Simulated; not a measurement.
Computed with an electronic-structure code on PBE0-D4/def2-TZVP structures; ΔE is electronic, products minus reactants. CCSD(T)/CBS adds triple-zeta CCSD(T) − MP2 to the extrapolated MP2 energy (def2 sets, frozen cores). This one scheme is used for every species. DFT in def2-TZVPP. One conformer a species, not always the lowest.

Consider the hydrogenolysis of a C–C bond: `CCC(C(C)C)C(C)C` + H₂ → `CC(C)C(C)C(C)C` + CH₄.

```csv
level,ΔE (kcal/mol)
r2SCAN-D4,-17.0
ωB97M-V,-16.6
BLYP,-20.6
CCSD/def2-SVP,-17.6
```

(1) What does CCSD(T)/CBS give? (Estimate.)

Largest T1 diagnostic among the species: 0.009.

Results:

(1) Computed: -16.2 kcal/mol. The listed levels differ from it by -0.8, -0.4, -4.4, -1.4 kcal/mol.

Leaving LDA and LC-ωPBE aside and taking each functional with its dispersion term where it has one, the values, not all of them listed here, spread over 3.7 kcal/mol, from B2PLYP to revPBE-D4. LDA lies +3.3 kcal/mol from PBE without D4. In def2-TZVPP, CCSD(T) changes the Hartree–Fock value by +6.2 kcal/mol (the triples alone add +1.1 kcal/mol) and MP2 changes it by +7.1 kcal/mol.

CCSD(T)/CBS has its own doubt, a few kJ/mol and more with outer-core shells, so smaller differences from it don't rank the levels.

Wall-clock times of runs on species here (2 to 29 atoms): PBE0-D4/def2-TZVP vibrational analysis (2 runs), 0.15 to 1.7 s each on 2 threads; LC-wPBE/def2-TZVPP single point, 15 s on one NVIDIA H100 GPU, with 5 threads. The processor was AMD EPYC 7R13 (where recorded). Some hosts and some GPUs were shared, and the program was a development build.
